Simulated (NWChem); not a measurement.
System: C2H4BNO2; SMILES NB1OC=CO1

The following NWChem deck was run.

```
start job
memory heap 200 mb stack 700 mb global 900 mb
geometry units angstroms noautosym nocenter noautoz
  N      0.000000     0.000000    -2.080729
  B      0.000000     0.000000    -0.681702
  O      0.000000    -1.139573     0.114802
  C      0.000000    -0.669890     1.401109
  C      0.000000     0.669890     1.401109
  O      0.000000     1.139573     0.114802
  H      0.000000     0.852266    -2.620115
  H      0.000000    -0.852266    -2.620115
  H      0.000000    -1.390292     2.215865
  H      0.000000     1.390292     2.215865
end
basis spherical
  * library def2-svp
end
dft
  xc b3lyp
  iterations 150
  mulliken
end
task dft energy
esp
  recalculate
  probe 0.07
  range 0.3
  factor 1.0
  spacing 0.02
end
task esp
```

Parts of the log:

```
             Northwest Computational Chemistry Package (NWChem) 7.3.0
             --------------------------------------------------------

                             Geometry "geometry" -> ""
                             -------------------------

 Output coordinates in angstroms (scale by  1.889725989 to convert to a.u.)

  No.       Tag          Charge          X              Y              Z
 ---- ---------------- ---------- -------------- -------------- --------------
    1 N                    7.0000     0.00000000     0.00000000    -2.08072900
    2 B                    5.0000     0.00000000     0.00000000    -0.68170200
    3 O                    8.0000     0.00000000    -1.13957300     0.11480200
    4 C                    6.0000     0.00000000    -0.66989000     1.40110900
    5 C                    6.0000     0.00000000     0.66989000     1.40110900
    6 O                    8.0000     0.00000000     1.13957300     0.11480200
    7 H                    1.0000     0.00000000     0.85226600    -2.62011500
    8 H                    1.0000     0.00000000    -0.85226600    -2.62011500
    9 H                    1.0000     0.00000000    -1.39029200     2.21586500
   10 H                    1.0000     0.00000000     1.39029200     2.21586500

 Effective nuclear repulsion energy (a.u.)     221.7199587171

                                 NWChem DFT Module
                                 -----------------

 Summary of "ao basis" -> "ao basis" (spherical)
 ------------------------------------------------------------------------------
       Tag                 Description            Shells   Functions and Types
 ---------------- ------------------------------  ------  ---------------------
 N                          def2-svp                 6       14   3s2p1d
 B                          def2-svp                 6       14   3s2p1d
 O                          def2-svp                 6       14   3s2p1d
 C                          def2-svp                 6       14   3s2p1d
 H                          def2-svp                 3        5   2s1p

            General Information
            -------------------
          SCF calculation type: DFT
          Wavefunction type:  closed shell.
          No. of atoms     :    10
          No. of electrons :    44
           Alpha electrons :    22
            Beta electrons :    22
          Charge           :     0
          Spin multiplicity:     1
          Use of symmetry is: off; symmetry adaption is: off
          Maximum number of iterations: 150
          AO basis - number of functions:   104
                     number of shells:    48
          Convergence on energy requested:  1.00D-06
          Convergence on density requested:  1.00D-05
          Convergence on gradient requested:  5.00D-04

              XC Information
              --------------
                         B3LYP Method XC Potential
                     Hartree-Fock (Exact) Exchange  0.200
                        Slater Exchange Functional  0.800 local
                    Becke 1988 Exchange Functional  0.720 non-local
              Lee-Yang-Parr Correlation Functional  0.810
                  VWN I RPA Correlation Functional  0.190 local

             Grid Information
             ----------------
          Grid used for XC integration:  medium
          Radial quadrature: Mura-Knowles
          Angular quadrature: Lebedev.
          Tag              B.-S. Rad. Rad. Pts. Rad. Cut. Ang. Pts.
          ---              ---------- --------- --------- ---------
          N                   0.65       49          11.0       434
          B                   0.85       49          10.0       434
          O                   0.60       49          10.0       434
          C                   0.70       49          11.0       434
          H                   0.35       45          13.0       434
          Grid pruning is: on
          Number of quadrature shells:   474
          Spatial weights used:  Erf1

      Superposition of Atomic Density Guess
      -------------------------------------

 Sum of atomic energies:        -305.37722109

      Non-variational initial energy
      ------------------------------

 Total energy =    -308.840606
 1-e energy   =    -854.733963
 2-e energy   =     324.173399
 HOMO         =      -0.237019
 LUMO         =       0.068082

     ---------------------------------------------
      Total Density - Mulliken Population Analysis
     ---------------------------------------------

    Atom       Charge   Shell Charges
 -----------   ------   -------------------------------------------------------
    1 N    7     7.49   1.99  1.01  0.35  2.62  1.52  0.01
    2 B    5     4.49   1.99  0.77  0.08  1.22  0.22  0.21
    3 O    8     8.51   1.99  1.10  0.62  3.01  1.78  0.01
    4 C    6     5.84   1.99  0.94  0.27  1.83  0.75  0.06
    5 C    6     5.84   1.99  0.94  0.27  1.83  0.75  0.06
    6 O    8     8.51   1.99  1.10  0.62  3.01  1.78  0.01
    7 H    1     0.75   0.59  0.11  0.05
    8 H    1     0.75   0.59  0.11  0.05
    9 H    1     0.91   0.67  0.22  0.02
   10 H    1     0.91   0.67  0.22  0.02

   convergence    iter        energy       DeltaE   RMS-Dens  Diis-err
 ---------------- ----- ----------------- --------- --------- ---------
 d= 0,ls=0.0,diis     1   -308.4585047590 -5.30D+02  1.12D-02  7.78D-01
 d= 0,ls=0.0,diis     2   -308.4625751588 -4.07D-03  5.94D-03  9.54D-01
 d= 0,ls=0.0,diis     3   -308.5484564176 -8.59D-02  1.42D-03  6.51D-02
 d= 0,ls=0.0,diis     4   -308.5538596348 -5.40D-03  4.84D-04  5.96D-03
 d= 0,ls=0.0,diis     5   -308.5544172754 -5.58D-04  1.26D-04  5.70D-04
  Resetting Diis
 d= 0,ls=0.0,diis     6   -308.5544779882 -6.07D-05  2.90D-05  1.19D-05
 d= 0,ls=0.0,diis     7   -308.5544793787 -1.39D-06  7.26D-06  2.58D-07
 d= 0,ls=0.0,diis     8   -308.5544793843 -5.62D-09  3.50D-06  2.33D-07

         Total DFT energy =     -308.554479384327
      One electron energy =     -859.689942198110
           Coulomb energy =      370.017941604238
    Exchange-Corr. energy =      -40.602437507550
 Nuclear repulsion energy =      221.719958717095

 Numeric. integr. density =       44.000002179551

                       DFT Final Molecular Orbital Analysis
                       ------------------------------------

 Vector   20  Occ=2.000000D+00  E=-3.528856D-01
              MO Center= -3.2D-08,  3.4D-08,  2.4D-01, r^2= 2.0D+00
   Bfn.  Coefficient  Atom+Function         Bfn.  Coefficient  Atom+Function
  ----- ------------  ---------------      ----- ------------  ---------------
    32      0.434318   3 O  px               74     -0.434318   6 O  px
    35      0.304597   3 O  px               77     -0.304597   6 O  px
    46      0.132639   4 C  px               60     -0.132639   5 C  px
    49      0.105195   4 C  px               63     -0.105195   5 C  px
    24     -0.036665   2 B  d -2

 Vector   21  Occ=2.000000D+00  E=-2.936016D-01
              MO Center=  2.0D-09,  3.6D-10, -1.3D+00, r^2= 2.7D+00
   Bfn.  Coefficient  Atom+Function         Bfn.  Coefficient  Atom+Function
  ----- ------------  ---------------      ----- ------------  ---------------
     4      0.496484   1 N  px                7     -0.382484   1 N  px
    18      0.210964   2 B  px               46      0.183129   4 C  px
    60      0.183129   5 C  px               49      0.121715   4 C  px
    63      0.121715   5 C  px               21     -0.115872   2 B  px
    27     -0.029301   2 B  d  1

[...]

                     NWChem Electrostatic Potential Fit Module
                     -----------------------------------------

 Atom parameters

 Number of atoms is                                   10
 Number of basis functions is                        104

 Grid parameters

 Maximum number of grid points is                  38653
 Number of grid points is                          38652
 Grid range                                     0.300000 nm
 Grid spacing                                   0.020000 nm
 Probe radius                                   0.070000 nm
 Atom radius factor                             1.000000

 Atomic radii

    1    0.100000
    5    0.158000
    6    0.147000
    7    0.140000
    8    0.136000
 FASTESP  F
  using M.O. file = ./job.movecs

    Atom              Coordinates                           Charge

                                                  ESP

    1 N     0.000000    0.000000   -0.208073   -0.958468
    2 B     0.000000    0.000000   -0.068170    0.781522
    3 O     0.000000   -0.113957    0.011480   -0.356130
    4 C     0.000000   -0.066989    0.140111   -0.051334
    5 C     0.000000    0.066989    0.140111   -0.047810
    6 O     0.000000    0.113957    0.011480   -0.356591
    7 H     0.000000    0.085227   -0.262012    0.367021
    8 H     0.000000   -0.085227   -0.262012    0.368249
    9 H     0.000000   -0.139029    0.221587    0.127190
   10 H     0.000000    0.139029    0.221587    0.126350
                                            ------------
                                               -0.000000

 Dipole moment                                  0.234075

 Quadrupole moment Qxx                         -7.496750
                   Qyy                         -6.917264
                   Qzz                         14.414014

 RMS deviation kJ/mol                           0.075638

 RRMS %                                        38.581312
```

Level: B3LYP/def2-SVP. Coordinates come from a PBE0/def2-SVP optimisation.
